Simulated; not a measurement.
Geometry optimisation, DFT PBE, scalar-relativistic, plane waves, PAW.

input.yaml

```yaml
crystal:
  lattice:
    - [10.04, 0.0, 0.0]
    - [-5.02, 8.694895, 0.0]
    - [0.0, 0.0, 12.0]
  atoms:
    - { symbol: B, position: [0.0, 0.0, 0.0833333] }
    - { symbol: "N", position: [0.1666667, 0.0833333, 0.0833333] }
    - { symbol: B, position: [0.0, 0.25, 0.0833333] }
    - { symbol: "N", position: [0.1666667, 0.3333333, 0.0833333] }
    - { symbol: B, position: [0.0, 0.5, 0.0833333] }
    - { symbol: "N", position: [0.1666667, 0.5833333, 0.0833333] }
    - { symbol: B, position: [0.0, 0.75, 0.0833333] }
    - { symbol: "N", position: [0.1666667, 0.8333333, 0.0833333] }
    - { symbol: B, position: [0.25, 0.0, 0.0833333] }
    - { symbol: "N", position: [0.4166667, 0.0833333, 0.0833333] }
    - { symbol: B, position: [0.25, 0.25, 0.0833333] }
    - { symbol: "N", position: [0.4166667, 0.3333333, 0.0833333] }
    - { symbol: B, position: [0.25, 0.5, 0.0833333] }
    - { symbol: "N", position: [0.4166667, 0.5833333, 0.0833333] }
    - { symbol: B, position: [0.25, 0.75, 0.0833333] }
    - { symbol: "N", position: [0.4166667, 0.8333333, 0.0833333] }
    - { symbol: B, position: [0.5, 0.0, 0.0833333] }
    - { symbol: "N", position: [0.6666667, 0.0833333, 0.0833333] }
    - { symbol: B, position: [0.5, 0.25, 0.0833333] }
    - { symbol: "N", position: [0.6666667, 0.3333333, 0.0833333] }
    - { symbol: B, position: [0.5, 0.5, 0.0833333] }
    - { symbol: "N", position: [0.6666667, 0.5833333, 0.0833333] }
    - { symbol: B, position: [0.5, 0.75, 0.0833333] }
    - { symbol: "N", position: [0.6666667, 0.8333333, 0.0833333] }
    - { symbol: B, position: [0.75, 0.0, 0.0833333] }
    - { symbol: "N", position: [0.9166667, 0.0833333, 0.0833333] }
    - { symbol: B, position: [0.75, 0.25, 0.0833333] }
    - { symbol: "N", position: [0.9166667, 0.3333333, 0.0833333] }
    - { symbol: B, position: [0.75, 0.5, 0.0833333] }
    - { symbol: "N", position: [0.9166667, 0.5833333, 0.0833333] }
    - { symbol: B, position: [0.75, 0.75, 0.0833333] }
    - { symbol: "N", position: [0.9166667, 0.8333333, 0.0833333] }
    - { symbol: Co, position: [0.714857, 0.0359521, 0.255], spin: 1.0 }
magnetization:
  spin_polarized: true
basis:
  ecutwfc: 420.0
kpoints:
  mp_grid: { grid: [2, 2, 1] }
hamiltonian:
  xc: pbe
scf:
  occupations: { method: fermi_dirac, width: 0.05 }
  lower_state_search: "off"
relax:
  f_tol: 0.03
  max_steps: 60
  adjacent_minimum: "off"
```

Run as:

```bash
$ dft run input.yaml --threads 4 --pin off --max-ram 10240MiB --backend cpu --events-out ev --progress --plain --runs-dir out
```

Problem. Where does it end, and by what steps?

Solution. The run converged. The force dipped under the threshold on the way, but the program's further checks kept it going. No Hubbard correction was used and the magnetic state wasn't searched. Limits of this set-up: coarse k mesh, slab without dipole correction, a typed lattice constant that wasn't relaxed here. After 15 steps the energy has fallen by 0.167 eV; Co33 moved furthest, 1.23 Å. Joined: B3–Co33 (3.30 → 2.35 Å), N26–Co33 (2.76 → 2.36 Å), B27–Co33 (2.87 → 2.35 Å), N28–Co33 (3.35 → 2.36 Å).

```json
{"step": "0", "energy less start (eV)": "0.0000", "largest force component (eV/Å)": "0.561", "accepted": "yes"}
{"step": "1", "energy less start (eV)": "-0.0327", "largest force component (eV/Å)": "0.223", "accepted": "yes"}
{"step": "2", "energy less start (eV)": "-0.0434", "largest force component (eV/Å)": "0.064", "accepted": "yes"}
{"step": "3", "energy less start (eV)": "-0.0445", "largest force component (eV/Å)": "0.032", "accepted": "yes"}
{"step": "4", "energy less start (eV)": "-0.0448", "largest force component (eV/Å)": "0.029", "accepted": "yes"}
{"step": "5", "energy less start (eV)": "-0.0451", "largest force component (eV/Å)": "0.010", "accepted": "yes"}
{"step": "6", "energy less start (eV)": "-0.0452", "largest force component (eV/Å)": "0.006", "accepted": "yes"}
{"step": "7", "energy less start (eV)": "-0.0452", "largest force component (eV/Å)": "0.006", "accepted": "yes"}
{"step": "8", "energy less start (eV)": "-0.0467", "largest force component (eV/Å)": "0.115", "accepted": "yes"}
{"step": "9", "energy less start (eV)": "-0.0534", "largest force component (eV/Å)": "0.176", "accepted": "yes"}
{"step": "10", "energy less start (eV)": "-0.0658", "largest force component (eV/Å)": "0.201", "accepted": "yes"}
{"step": "11", "energy less start (eV)": "-0.0874", "largest force component (eV/Å)": "0.108", "accepted": "yes"}
{"step": "12", "energy less start (eV)": "-0.1111", "largest force component (eV/Å)": "0.139", "accepted": "yes"}
{"step": "13", "energy less start (eV)": "-0.1408", "largest force component (eV/Å)": "0.097", "accepted": "yes"}
{"step": "14", "energy less start (eV)": "-0.1636", "largest force component (eV/Å)": "0.050", "accepted": "yes"}
{"step": "15", "energy less start (eV)": "-0.1673", "largest force component (eV/Å)": "0.010", "accepted": "yes"}
```

```xyz
33
Lattice="10.0400 0.0000 0.0000 -5.0200 8.6949 0.0000 0.0000 0.0000 12.0000" Properties=species:S:1:pos:R:3
B -0.006 -0.040 1.009
N 1.240 0.690 1.012
B -1.258 2.147 1.017
N -0.008 2.869 0.998
B -2.526 4.325 1.015
N -1.271 5.039 1.015
B -3.781 6.488 1.017
N -2.526 7.212 1.020
B 2.494 -0.035 1.017
N 3.748 0.690 1.012
B 1.242 2.141 1.004
N 2.494 2.864 1.000
B -0.013 4.315 1.006
N 1.239 5.038 1.000
B -1.272 6.487 1.018
N -0.017 7.211 1.011
B 4.994 -0.040 1.011
N 6.256 0.689 0.987
B 3.746 2.141 1.005
N 4.996 2.869 0.999
B 2.494 4.313 0.999
N 3.748 5.038 0.999
B 1.239 6.484 1.003
N 2.494 7.202 0.995
B 7.514 -0.050 1.015
N 8.771 0.689 0.986
B 6.245 2.147 1.017
N 7.514 2.867 0.993
B 5.001 4.315 1.005
N 6.258 5.039 1.015
B 3.749 6.484 1.002
N 5.004 7.211 1.010
Co 7.515 1.406 2.848
```

Whether the end is a true minimum wasn't checked by a vibrational analysis.

Run time: 4.6 min on 4 threads of Arm Neoverse V2, on a shared host, peak memory 2.7 GiB.
